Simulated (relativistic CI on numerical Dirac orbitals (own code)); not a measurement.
# Md²⁰⁺: q coefficients and field-shift factors

Calculated at this level of theory: Dirac-Coulomb-Breit CI, orbitals from a KLI potential per configuration, derivatives by finite differences, unscaled Slater integrals, QED left out (own radial code, finite nucleus).

Configurations in the expansion (outside the closed core [Xe] 4f14 5d10): 5f 6s2, 5f3, 5f2 6s, 5f 6s 6p, 6s2 6p, 5f2 6p, 6s 6p2, 5f 6p2, 6p3. Double excitations out of closed p, d and f shells are left out; levels of such configurations are missing from the list, as are those of other unlisted configurations, and high levels can miss mixing partners.

With x = (α/α₀)² − 1 an excitation energy changes as ω = ω₀ + qx; K = 2q/ω₀ is the relative enhancement. Terms are leading LS components, so labels can repeat. The field-shift factor is F = δν/δ⟨r²⟩ for the transition from the lowest level.

Lowest level 5f 6s2 2F°_5/2.

```
         Level  ω₀ (cm⁻¹)  q (cm⁻¹)      K  F (GHz/fm²)
5f 6s2 2F°_7/2    28028.3     22680   1.62         12.3
6s2 6p 2P°_1/2   121317.2   -603100  -9.94          569
 5f2 6s 4H_7/2   129002.4    658700   10.2        -2850
 5f2 6s 4H_9/2   136257.2    663100   9.73        -2860
 5f2 6s 4F_3/2   141384.6    657400    9.3        -2840
 5f2 6s 4F_5/2   147038.9    660100   8.98        -2850
5f2 6s 4H_11/2   156774.0    682300    8.7        -2840
 5f2 6s 2G_9/2   161190.8    678300   8.42        -2840
 5f2 6s 4F_7/2   161940.0    677500   8.37        -2830
 5f2 6s 2H_9/2   170071.9    687500   8.09        -2870
 5f2 6s 2G_7/2   172956.5    682600   7.89        -2860
 5f2 6s 2F_5/2   173317.8    680500   7.85        -2860
5f2 6s 4H_13/2   173450.5    692600   7.99        -2830
 5f2 6s 4P_1/2   178666.7    660300   7.39        -2840
 5f2 6s 4P_5/2   187432.8    683800    7.3        -2850
 5f2 6s 4P_3/2   187531.5    679100   7.24        -2840
5f2 6s 2H_11/2   188471.2    693400   7.36        -2870
 5f2 6s 2G_9/2   193396.0    703400   7.27        -2830
 5f2 6s 4P_3/2   195918.7    684400   6.99        -2850
5f2 6s 2I_13/2   202834.4    693300   6.84        -2840
 5f2 6s 2F_7/2   204878.4    710900   6.94        -2870
5f2 6s 2I_11/2   207357.6    704200   6.79        -2860
 5f2 6s 2P_1/2   208481.8    687200   6.59        -2880
```

At this charge transitions that keep the count of f electrons are usually good to a few per cent. Terms inside the open d or f shell come out 10 to 20 % too wide with unscaled integrals. Levels that differ in their count of f electrons can be misplaced by several ten thousand cm⁻¹, since the correlation energy of f electrons is missing or only estimated; rates across such gaps can be off by orders of magnitude.
